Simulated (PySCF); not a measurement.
Species: Si8Cl8 cube `Cl[Si]12[Si]3(Cl)[Si]4(Cl)[Si]1(Cl)[Si]1(Cl)[Si]2(Cl)[Si]3(Cl)[Si]41Cl`, charge 0, multiplicity 1, gas phase. Level: PBE-D3(BJ)/def2-SVP (PySCF).  1 Ha = 27.2114 eV.

```json
[
 {"state (all at the geometry of the parent)": "parent, N electrons", "total energy (Ha)": "-5993.47799"},
 {"state (all at the geometry of the parent)": "N − 1 electrons", "total energy (Ha)": "-5993.19582"},
 {"state (all at the geometry of the parent)": "N + 1 electrons", "total energy (Ha)": "-5993.55590"}
]
```

The Kohn–Sham HOMO–LUMO gap of the parent is 1.87 eV, and the atom farthest from the centroid lies 4.3 Å from it.

### Question
Work out the vertical ionisation energy, the vertical electron affinity and the fundamental gap. Read what the fundamental gap exceeds the Kohn–Sham gap by as a charging energy e²/C, and give C and the radius of a conducting sphere of that capacitance.

### Answer
IE = E(N − 1) − E(N) = 0.28217 Ha = 7.68 eV. EA = E(N) − E(N + 1) = 0.07791 Ha = 2.12 eV. Both are measured against an electron at rest far away. Fundamental gap IE − EA = 5.56 eV. The basis has no diffuse functions, which puts the anion too high, so the affinity is too small and the gap too large. Charging energy U = 5.56 − 1.87 = 3.69 eV. C = e²/U = 0.1602 aF·eV / 3.69 eV = 0.043 aF. A sphere has C = 4πε₀R, so R = 14.40 eV·Å / U = 3.9 Å, against 4.3 Å to the farthest nucleus. The reading is a model: it holds as far as a semilocal functional adds the electron as a classical charge, and a dielectric around the species lowers U.
